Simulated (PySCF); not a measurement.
³¹P chemical shifts

PySCF 2.14.0 with density-fitted response routines calculation with structure optimised with GFN2-xTB and shielding tensors at PBE0/pcSseg-1 (GIAO); non-relativistic Hamiltonian, no solvent model, single conformer, equivalent nuclei averaged.

Shieldings were converted by a linear fit to measured shifts: ³¹P: δ = 270.09 − 0.828σ (rms 18.1 ppm, 64 shifts vs H3PO4, solution or neat liquid). Occasional misses reach two or three times the rms, and more in compound classes unlike the fitted ones.

(1) Give the ³¹P shifts of `C[C@@H]1CCC[P@@H]1=O`, `Cc1pccc(F)p1`, `C=C[P@H](=O)C(C)C`, `O=[PH]1CCCCC1`.

(2) Match the shifts 243.1, 25.0, 9.0, -8.6 ppm to `C[C@@H]1CC[P@@]1(C)=O`, `C=C(C)P(C)(C)=O`, `Cc1pcc(F)cp1`, `CC#C[P@](=O)(O)C(F)(F)F`.

Answers

(1) 
```
                                        compound                                           environment  δ (ppm)
                            C[C@@H]1CCC[P@@H]1=O  phosphorus bonded to 2 C, O, H, in a 5-membered ring     15.5
[CH3:1][c:2]1[p:3][cH:4][cH:5][c:6]([F:7])[p:8]1    P3: phosphorus bonded to 2 C, in a 6-membered ring    209.5
[CH3:1][c:2]1[p:3][cH:4][cH:5][c:6]([F:7])[p:8]1    P8: phosphorus bonded to 2 C, in a 6-membered ring    184.5
                               C=C[P@H](=O)C(C)C                        phosphorus bonded to 2 C, O, H      2.4
                                   O=[PH]1CCCCC1  phosphorus bonded to 2 C, O, H, in a 6-membered ring      2.8
```

(2) 243.1: Cc1pcc(F)cp1 (phosphorus bonded to 2 C, in a 6-membered ring); 25.0: C[C@@H]1CC[P@@]1(C)=O (phosphorus bonded to 3 C, O, in a 4-membered ring); 9.0: C=C(C)P(C)(C)=O (phosphorus bonded to 3 C, O); -8.6: CC#C[P@](=O)(O)C(F)(F)F (phosphorus bonded to 2 C, 2 O).

Cost: 8 timed runs behind this (PBE0/pcSseg-1 NMR shielding; inputs of 13 to 18 atoms) took 21 s to 1.9 min of wall time each (median 54 s), on one thread of various Arm Neoverse and Intel Xeon processors (where recorded). Some hosts were shared, so the times are rough.
